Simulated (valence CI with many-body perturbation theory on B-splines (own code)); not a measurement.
Results of a calculation; reference values are marked as such.
**Run record, Sg41+**

Level of theory: relativistic CI+MBPT: five valence electrons over a frozen Dirac-Fock core [Kr] 4d10 4f14, a basis of 6 s, 6 p, 5 d, 3 f, 1 g functions for each j, with the one-electron correlation potential Σ1 (screened to all orders), the two-electron term Σ2, the three-electron term Σ3, Breit, model QED; selected single and double excitations, second order for the rest, scaled by the run's own slope (own B-spline code, finite nucleus).

Command, and the settings that its task file holds:

```sh
python run_cv.py task.json out
```

```
atom Sg  Z=106  mass_number=269  rms_radius_fm=5.9666
core [Kr] 4d10 4f14
valence 5s2 5p3
avg = 1
basis = S
breit = 1
cap = 10000
capref = 1200
cscale = 0.9
de = 0.0
dress = 0
eps = 2e-08
extrap = 1
h = 0.27
hh = 1
l2 = 3
lcore = 6
maxit = 60
n2 = 5
natural = 1
nlev = 21
nno = [3, 3, 3, 2, 1]
nroot = 26
nsp = [3, 3, 2, 1, 0]
pt2 = 1
qed = 1
rpa = 1
s1 = 1
s2 = 1
s3 = 1
screen = 1
tol = 2e-05
whole = 1
```

It took 100 s on 1 thread of Arm Neoverse N1 (shared host).

Log. The first blocks belong to the next ion, which gives the ionisation energy. Fields: 2J, parity (1 odd), roots, reference size, generating configurations, candidates as configurations/state functions, variational space P, stored matrix elements, Davidson steps; e2 is the range of second-order energies in hartree. The first line gives the box (bohr), its intervals, the orbitals and the steps of their self-consistent field. Window is the range of levels sought, series limit the energy at which the first omitted orbital would enter, core excitation an estimate of the first excitation out of the core, left out the lowest levels not solved, and shifts from estimates the range by which levels moved from their first estimate, all in cm⁻¹.

```
rmax 3.6 intervals 57 orbitals 36 references ['5s2 5p3', '5s2 5p2 5d', '5s 5p4', '5s2 5p2 5f', '5s2 5p 5d2'] scf 4 t 2.3
2J=0 par=0 roots 2 ref 16 generators 5 cand 2468/3820 P 718/999 nnz 0 it 0
2J=0 par=0 roots 2 ref 16 generators 8 cand 2462/4107 P 1071/1557 nnz 0 it 5
   second order: generators 13 cand 4404/7938 e2 -0.00002 -0.00001
reference levels 428, estimated 6, window 1808193 1/cm; series limit 4571223, core excitation 2260242
2J=3 par=1 roots 2 ref 46 generators 2 cand 1316/5775 P 915/3552 nnz 2.1e+06 it 4
2J=3 par=1 roots 2 ref 46 generators 9 cand 5734/56515 P 1596/7119 nnz 6.2e+06 it 5
   second order: generators 17 cand 9477/112761 e2 -0.00006 -0.00004
2J=3 par=0 roots 1 ref 61 generators 1 cand 750/2281 P 793/2874 nnz 1.9e+06 it 3
2J=3 par=0 roots 1 ref 61 generators 6 cand 5521/48443 P 1026/4123 nnz 2.8e+06 it 5
   second order: generators 11 cand 7349/72823 e2 -0.00005 -0.00005
2J=5 par=0 roots 1 ref 63 generators 2 cand 2479/19254 P 850/3585 nnz 2.8e+06 it 4
2J=5 par=0 roots 1 ref 63 generators 7 cand 6534/81448 P 1136/5421 nnz 4.5e+06 it 5
   second order: generators 12 cand 8476/106438 e2 -0.00007 -0.00007
left out: unestimated 2935309, estimated 2132826, shifts from estimates -72 to 0
operators 9.2
```

The Davidson iterations converged. The settings are bad on purpose, so the numbers may not be properties of the ion.

The last digits are not significant, and no measured levels were compared; by estimate large intervals hold to a few tenths of a per cent, small ones and those within an open d or f shell to about a per cent. The list stops below the first excitations out of the core. The start configuration was taken from a lighter ion of the sequence.

* Valence energy: -356.1293 hartree
* Ionisation energy: 1587.1 eV
* Reference configurations for the orbitals: 5s2 5p3, 5s2 5p2 5d, 5s 5p4, 5s2 5p2 5f, 5s2 5p 5d2
* Radial orbitals: 36
* Box radius: 3.555 bohr
* Largest variational space: 7119
* Lowest levels: (5s^2 5p1/2^2 5p3/2) J=3/2 0, (5s^2 5p1/2^2 5d3/2) J=3/2 1225500, (5s^2 5p1/2^2 5d5/2) J=5/2 1590600 cm⁻¹

Levels are named by their leading jj configuration (3d3/2^4 stands for four electrons in 3d with j = 3/2), which in mixed levels can hold well under half, so a name can repeat and another be missing.
